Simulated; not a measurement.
Reactions of C2H6KN (`C[N](C)[K]`).

Gas-phase electronic energies from the program, PBE0-D4/def2-TZVP geometries. CCSD(T)/CBS adds triple-zeta CCSD(T) − MP2 to the extrapolated MP2 energy (def2 sets, frozen cores). This one scheme is used for every species, atoms too. Functionals use def2-TZVPP. No spin–orbit coupling; open shells (•) take unrestricted orbitals. Spin–orbit coupling would lower the free atoms: a little for C. def2 core potentials past Kr. Bonds to Br, I, K are less sure, by a few kJ/mol each and by 10 to 20 or more in all where they break to atoms, as the def2 sets lack core-valence functions. Scalar relativity is left out up to krypton.

```tsv
reaction	LDA (SPW92) (kJ/mol)	PBE-D4 (kJ/mol)	PBE0-D4 (kJ/mol)	CCSD/CBS(def2) (kJ/mol)	CCSD(T)/CBS(def2) (kJ/mol)
`C[N](C)[K]` → `[KH]` + `C=NC`	170	139	148	145	147
`C[N](C)[K]` + HBr → `[K][Br]` + dimethylamine	-243	-246	-266	-269	-261
`C[N](C)[K]` + NH₃ → `[NH2][K]` + dimethylamine	5	6	3	-5	-2
`C[N](C)[K]` → K• + `C[N]C`•	183	147	136	156	168
`C[N](C)[K]` + HI → `[K][I]` + dimethylamine	-254	-256	-278	-281	-273
`C[N](C)[K]` → 2 C• + 6 H• + K• + N•	3861	3449	3382	3329	3379
`C[N](C)[K]` + CH₃OH → `C[O][K]` + dimethylamine	-90	-88	-91	-96	-93
`C[N](C)[K]` + HCl → `[Cl][K]` + dimethylamine	-221	-224	-241	-248	-240
`C[N](C)[K]` + CH₃SH → `C[S][K]` + dimethylamine	-113	-116	-127	-130	-125
```

Largest T1 diagnostic: 0.017, for `[KH]`.

Wall-clock times of runs on species here (2 to 10 atoms): PBE0-D4/def2-TZVPP single point (17 runs), 0.2 to 4 s each; PBE-D4/def2-TZVPP single point (17 runs), 0.25 to 4.6 s each; PBE0-D4/def2-TZVP relaxation (17 runs), 0.65 to 29 s each; PBE0-D4/def2-TZVP vibrational analysis (17 runs), 1.5 s to 2.4 min each. They ran on 2 to 4 threads of AMD EPYC 7R13 or Intel Xeon 6975P-C (where recorded). Some hosts were shared, and the program was a development build.
